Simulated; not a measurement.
The numbers below are computed, except where a source is named.
The hassium ion Hs6+, 102 electrons, occupied as [Hg] 5f14 6p5 6d3 (not the ground configuration).

Level of theory: scalar-relativistic Kohn-Sham, LDA (Slater exchange, Perdew-Wang correlation), spin-polarised, spherical densities, finite nucleus; open shells are filled with parallel spins first (spin-orbit coupling, left out, can overturn this in heavy ions); Fermi nuclear charge, rms radius 5.97 fm (estimated from 0.836 A^(1/3) + 0.57 fm) (a radial shooting solver on a logarithmic mesh with Libxc functionals).

Energy parts (Ry):
total: -84991.3419
kinetic: 109109.8004
electron-nucleus: -222961.1810
Hartree: 30087.9804
exchange-correlation: -1227.9416

Orbitals (lengths in bohr, moments of r in powers of bohr; <r^-3> diverges for s and p1/2; r(90%) holds 90 % of the orbital's charge):
[
 {"orbital": "1s up", "occ.": "1", "eigenvalue (Ry)": "-12794.46", "<r^-3>": "-", "<1/r>": "170.4", "r(90%)": "0.0199"},
 {"orbital": "1s down", "occ.": "1", "eigenvalue (Ry)": "-12794.46", "<r^-3>": "-", "<1/r>": "170.4", "r(90%)": "0.0199"},
 {"orbital": "2s up", "occ.": "1", "eigenvalue (Ry)": "-2562.865", "<r^-3>": "-", "<1/r>": "40.27", "r(90%)": "0.0696"},
 {"orbital": "2s down", "occ.": "1", "eigenvalue (Ry)": "-2562.853", "<r^-3>": "-", "<1/r>": "40.27", "r(90%)": "0.0696"},
 {"orbital": "2p up", "occ.": "3", "eigenvalue (Ry)": "-1977.107", "<r^-3>": "97360", "<1/r>": "29.84", "r(90%)": "0.0717"},
 {"orbital": "2p down", "occ.": "3", "eigenvalue (Ry)": "-1977.094", "<r^-3>": "97360", "<1/r>": "29.84", "r(90%)": "0.0717"},
 {"orbital": "3s up", "occ.": "1", "eigenvalue (Ry)": "-683.5041", "<r^-3>": "-", "<1/r>": "14.49", "r(90%)": "0.169"},
 {"orbital": "3s down", "occ.": "1", "eigenvalue (Ry)": "-683.4963", "<r^-3>": "-", "<1/r>": "14.49", "r(90%)": "0.169"},
 {"orbital": "3p up", "occ.": "3", "eigenvalue (Ry)": "-526.3090", "<r^-3>": "25210", "<1/r>": "11.65", "r(90%)": "0.185"},
 {"orbital": "3p down", "occ.": "3", "eigenvalue (Ry)": "-526.3011", "<r^-3>": "25210", "<1/r>": "11.65", "r(90%)": "0.185"},
 {"orbital": "3d up", "occ.": "5", "eigenvalue (Ry)": "-423.0478", "<r^-3>": "2337", "<1/r>": "10.55", "r(90%)": "0.175"},
 {"orbital": "3d down", "occ.": "5", "eigenvalue (Ry)": "-423.0377", "<r^-3>": "2337", "<1/r>": "10.55", "r(90%)": "0.175"},
 {"orbital": "4s up", "occ.": "1", "eigenvalue (Ry)": "-194.7058", "<r^-3>": "-", "<1/r>": "6.351", "r(90%)": "0.350"},
 {"orbital": "4s down", "occ.": "1", "eigenvalue (Ry)": "-194.6931", "<r^-3>": "-", "<1/r>": "6.351", "r(90%)": "0.350"},
 {"orbital": "4p up", "occ.": "3", "eigenvalue (Ry)": "-143.7427", "<r^-3>": "7194", "<1/r>": "5.265", "r(90%)": "0.392"},
 {"orbital": "4p down", "occ.": "3", "eigenvalue (Ry)": "-143.7299", "<r^-3>": "7194", "<1/r>": "5.265", "r(90%)": "0.392"},
 {"orbital": "4d up", "occ.": "5", "eigenvalue (Ry)": "-104.4339", "<r^-3>": "625.4", "<1/r>": "4.725", "r(90%)": "0.413"},
 {"orbital": "4d down", "occ.": "5", "eigenvalue (Ry)": "-104.4198", "<r^-3>": "625.4", "<1/r>": "4.725", "r(90%)": "0.413"},
 {"orbital": "4f up", "occ.": "7", "eigenvalue (Ry)": "-66.78430", "<r^-3>": "146.4", "<1/r>": "4.376", "r(90%)": "0.408"},
 {"orbital": "4f down", "occ.": "7", "eigenvalue (Ry)": "-66.77091", "<r^-3>": "146.4", "<1/r>": "4.376", "r(90%)": "0.408"},
 {"orbital": "5s up", "occ.": "1", "eigenvalue (Ry)": "-52.50074", "<r^-3>": "-", "<1/r>": "2.996", "r(90%)": "0.685"},
 {"orbital": "5s down", "occ.": "1", "eigenvalue (Ry)": "-52.47434", "<r^-3>": "-", "<1/r>": "2.996", "r(90%)": "0.685"},
 {"orbital": "5p up", "occ.": "3", "eigenvalue (Ry)": "-35.67582", "<r^-3>": "2001", "<1/r>": "2.481", "r(90%)": "0.793"},
 {"orbital": "5p down", "occ.": "3", "eigenvalue (Ry)": "-35.64968", "<r^-3>": "2001", "<1/r>": "2.482", "r(90%)": "0.793"},
 {"orbital": "5d up", "occ.": "5", "eigenvalue (Ry)": "-21.62544", "<r^-3>": "150.7", "<1/r>": "2.107", "r(90%)": "0.919"},
 {"orbital": "5d down", "occ.": "5", "eigenvalue (Ry)": "-21.59309", "<r^-3>": "151.0", "<1/r>": "2.108", "r(90%)": "0.918"},
 {"orbital": "6s up", "occ.": "1", "eigenvalue (Ry)": "-13.26001", "<r^-3>": "-", "<1/r>": "1.331", "r(90%)": "1.43"},
 {"orbital": "6s down", "occ.": "1", "eigenvalue (Ry)": "-13.13211", "<r^-3>": "-", "<1/r>": "1.339", "r(90%)": "1.42"},
 {"orbital": "6p up", "occ.": "3", "eigenvalue (Ry)": "-8.89988", "<r^-3>": "384.4", "<1/r>": "1.046", "r(90%)": "1.77"},
 {"orbital": "5f up", "occ.": "7", "eigenvalue (Ry)": "-8.73595", "<r^-3>": "23.71", "<1/r>": "1.639", "r(90%)": "1.21"},
 {"orbital": "6p down", "occ.": "2", "eigenvalue (Ry)": "-8.71091", "<r^-3>": "392.3", "<1/r>": "1.054", "r(90%)": "1.76"},
 {"orbital": "5f down", "occ.": "7", "eigenvalue (Ry)": "-8.67035", "<r^-3>": "23.98", "<1/r>": "1.648", "r(90%)": "1.20"},
 {"orbital": "6d up", "occ.": "3", "eigenvalue (Ry)": "-5.34792", "<r^-3>": "20.85", "<1/r>": "0.7831", "r(90%)": "2.33"},
 {"orbital": "6d down", "occ.": "0", "eigenvalue (Ry)": "-5.12866", "<r^-3>": "20.89", "<1/r>": "0.7823", "r(90%)": "2.35"}
]

The highest occupied level is 6d up at -72.762 eV. The electron density at the nucleus is 2.807e+07 e/bohr^3 (large components only).

Time and hardware: the calculation behind this took 0.45 s of wall time on one thread (processor not recorded).
